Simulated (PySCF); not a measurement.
C₂H₃BClF₃ (SMILES CB(Cl)C(F)(F)F), singlet, at a GFN2-xTB geometry. Base run: M062X/6-31G (PySCF).

The PySCF input:
```python
from pyscf import gto, scf, dft, solvent

mol = gto.Mole()
mol.atom = '''
    B     0.187441    0.713619    0.230109
    C    -0.464854   -0.631236   -0.445581
    F    -1.809943   -0.676574   -0.301397
    F    -0.009295   -1.802945    0.036056
    F    -0.245096   -0.674388   -1.781278
    Cl    1.461612    0.517448    1.300407
    C    -0.431498    2.087673   -0.197408
    H    -1.500451    2.113068    0.016601
    H    -0.356516    2.221960   -1.277198
    H     0.029473    2.946808    0.280641
'''
mol.basis = '6-31g'
mol.charge = 0
mol.spin = 0
mol.verbose = 4
mol.build()

mf = dft.RKS(mol)
mf.xc = 'm062x'
mf.kernel()
mf.analyze()
```

The base run was repeated with changes; each row names its change, and settings that it needs were set with it.

```csv
change,ΔE vs base (kcal/mol),dipole (D),HOMO-LUMO gap (eV)
base,0.000,2.80,9.36
model = IEF-PCM; solvent = dichloromethane; vdw_scale = 1.4,-1.74,3.06,9.40
model = IEF-PCM; solvent = dichloromethane; r_probe = 0.5,-1.30,3.01,9.39
model = C-PCM; solvent = dichloromethane,-3.21,3.14,9.46
model = COSMO; solvent = dichloromethane,-3.03,3.12,9.45
model = IEF-PCM; solvent = n-hexane,-1.35,2.95,9.39
model = IEF-PCM; solvent = dichloromethane; vdw_scale = 1.1,-4.41,3.17,9.49
model = SS(V)PE; solvent = dichloromethane,-3.02,3.12,9.45
model = IEF-PCM; solvent = dichloromethane; lebedev_order = 11,-3.01,3.13,9.44
model = IEF-PCM; solvent = dichloromethane; lebedev_order = 41,(withheld),3.13,9.45
model = ddCOSMO; solvent = dichloromethane,(withheld),(withheld),9.46
model = IEF-PCM; solvent = 2-propanol,(withheld),(withheld),9.46
```

Problem. What belongs in the gaps?

Solution. 
- model = IEF-PCM; solvent = dichloromethane; lebedev_order = 41, ΔE vs base (kcal/mol): -3.07
- model = ddCOSMO; solvent = dichloromethane, ΔE vs base (kcal/mol): -2.74
- model = ddCOSMO; solvent = dichloromethane, dipole (D): 3.08
- model = IEF-PCM; solvent = 2-propanol, ΔE vs base (kcal/mol): -3.37
- model = IEF-PCM; solvent = 2-propanol, dipole (D): 3.16

The base is the gas phase, so ΔE is the electrostatic part of solvation at a fixed geometry, without cavity and dispersion terms.
